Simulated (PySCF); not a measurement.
The aim was a calculation of H$_{5}$OSi$_{2}$, charge +1, singlet, at a GFN2-xTB geometry (a state made from the parent by changing its charge) with M062X/6-31G*, TDA (PySCF).

Input for PySCF:
```python
from pyscf import gto, scf, dft, tdscf

mol = gto.M(
    atom='''
Si    1.597678   -0.386056    0.260282
O     0.112438   -0.027969    0.013709
Si   -1.586412    0.383590   -0.257156
H     2.040172   -1.680792   -0.216181
H     2.398993    0.608740    0.944059
H    -1.453845    1.777831   -0.653348
H    -1.930805   -0.568374   -1.302737
H    -2.111738    0.120880    1.074765
''',
    basis='6-31g*',
    charge=1,
    spin=0,
    verbose=4,
)

mf = dft.RKS(mol)
mf.xc = 'm062x'
mf.kernel()
td = mf.TDA()
td.nstates = 5
td.max_cycle = 1
td.kernel()
td.analyze()
```

What the program printed (banner, timings and long lists left out):

```
eigh lindep = 1e-12
eigh level_shift = 0
eigh max_cycle = 1

TD-SCF states [0, 1, 2, 3, 4] not converged.
Excitation energies (eV)
[5.31540708 6.62397589 7.02600862 8.0986268  8.36585788]

** Singlet excitation energies and oscillator strengths **
Excited State   1:      5.31541 eV    233.25 nm  f=0.0009
      18 -> 21       -0.37564
      20 -> 21        0.59908
Excited State   2:      6.62398 eV    187.17 nm  f=0.1348
      19 -> 21        0.70705
Excited State   3:      7.02601 eV    176.46 nm  f=0.0031
      18 -> 21        0.59903
      20 -> 21        0.37558
Excited State   4:      8.09863 eV    153.09 nm  f=0.0050
      20 -> 22        0.70703
Excited State   5:      8.36586 eV    148.20 nm  f=0.0006
      19 -> 22        0.70705

** Transition electric dipole moments (AU) **
state          X           Y           Z        Dip. S.      Osc.
  1        -0.0211     -0.0786      0.0123      0.0068      0.0009
  2        -0.8815      0.2320      0.0102      0.8309      0.1348
  3        -0.0343     -0.1282      0.0212      0.0181      0.0031
  4        -0.0118     -0.1425     -0.0696      0.0253      0.0050
  5         0.0291      0.0159     -0.0411      0.0028      0.0006

** Transition velocity dipole moments (imaginary part, AU) **
state          X           Y           Z        Dip. S.      Osc.
  1        -0.0042     -0.0157      0.0024      0.0003      0.0009
  2        -0.1544      0.0416      0.0096      0.0257      0.0703
  3        -0.0083     -0.0311      0.0052      0.0011      0.0027
  4        -0.0072     -0.0583     -0.0291      0.0043      0.0096
  5         0.0098      0.0099     -0.0227      0.0007      0.0015

** Transition magnetic dipole moments (imaginary part, AU) **
state          X           Y           Z
  1        -0.8209      0.1884     -0.1920
  2        -0.0289     -0.1121      0.0131
  3         0.6896     -0.1824      0.0160
  4        -0.1902     -0.3716      0.7918
  5        -0.1773     -0.9955     -0.5108
```

**Question.** Find the mistake and give the fix.

**Answer.** td.max_cycle is too small. The run doesn't converge: `TD-SCF states [0, 1, 2, 3, 4] not converged.`. Mend: leave the default.
```diff
 td.nstates = 5
-td.max_cycle = 1
 td.kernel()
```
The mended run converges all five states, at 5.20, 6.44, 6.92, 7.74 and 7.99 eV, each below its unconverged value. The ground-state SCF energy is -656.83718 Eh in both runs.
